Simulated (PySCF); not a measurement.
Cost against size for one kind of job: PySCF, PBE0-D3(BJ)/def2-SVP geometry optimisation, gas phase; work: geometry optimisation from a GFN2-xTB start. Hardware: Arm Neoverse V1, one thread, on a shared host. The host was shared with other jobs, so the times are rough.

| species (SMILES) | atoms | electrons | basis functions | SCF cycles | gradient evaluations | wall time |
| --- | --- | --- | --- | --- | --- | --- |
| BB(N)N | 10 | 30 | 86 | 23 | 4 | ? |
| [H]/N=C(/C)OC | 12 | 40 | 105 | 32 | 5 | 16 s |
| FC1C[SiH2]C1 | 12 | 48 | 109 | 51 | 9 | 32 s |
| F[C@@H]1C[C@@H]1[SiH3] | 12 | 48 | 109 | 24 | 4 | 16 s |
| F[SiH2]C1CC1 | 12 | 48 | 109 | 65 | 11 | 41 s |
| C[C@@H]1[SiH2][C@H]1F | 12 | 48 | 109 | 59 | 10 | ? |
| [SiH3]/C=C(/[SiH3])Cl | 12 | 64 | 117 | 37 | 6 | 30 s |
| CCCC1OCCO1 | 20 | 64 | 172 | 48 | 8 | 1.8 min |
| CCCOC(=O)CC | 20 | 64 | 172 | 91 | 13 | 3.3 min |
| CCCCOC(C)=O | 20 | 64 | 172 | 39 | 6 | 86 s |

Question: Estimate the withheld figures.

Answer: `BB(N)N`: 8.0 s; `C[C@@H]1[SiH2][C@H]1F`: 37 s.

Question: With all rows, how does the wall time grow with the number of basis functions N?

Answer: A straight line through log(time) against log(N) has slope 3.6 between N = 86 and 172, and the rows scatter about it by a factor of about 1.5 (standard error of the fit). This is a fit to these rows, whose iteration counts differ, not the method's formal scaling.

Question: Which species took longest, and how many times the shortest run?

Answer: `CCCOC(=O)CC`, at 3.3 min: about 25 times the shortest (8.0 s).
